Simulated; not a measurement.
CH₃BrN₂ (`N=C(N)Br`), relaxed with RKS PBE0-D4/def2-TZVP from a PBE-D4/def2-SVP geometry. The force threshold is 0.005 eV/Å; the program also tests the step.

The species carries charge 0 and has multiplicity 1.

Start:

```xyz
7

N    -0.195   -0.272    1.491
C     0.168   -0.349    0.279
N    -0.207    0.354   -0.838
Br    1.446   -1.742   -0.204
H    -0.873    0.491    1.646
H    -0.707    1.235   -0.698
H     0.369    0.283   -1.676
```

```csv
step,energy (eV),largest force (eV/Å),largest move (Å)
1,-74100.8790,0.865,0.000
2,-74100.9130,0.225,0.024
3,-74100.9152,0.104,0.007
4,-74100.9154,0.039,0.003
5,-74100.9155,0.021,0.004
6,-74100.9155,0.020,0.003
7,-74100.9155,0.001,0.001
```

End:

```xyz
7

N    -0.192   -0.267    1.470
C     0.171   -0.352    0.274
N    -0.206    0.353   -0.828
Br    1.430   -1.723   -0.192
H    -0.863    0.485    1.616
H    -0.694    1.221   -0.680
H     0.354    0.284   -1.659
```

Run time 15 s (4 threads of a server CPU on a shared host); peak host memory 0.36 GiB.
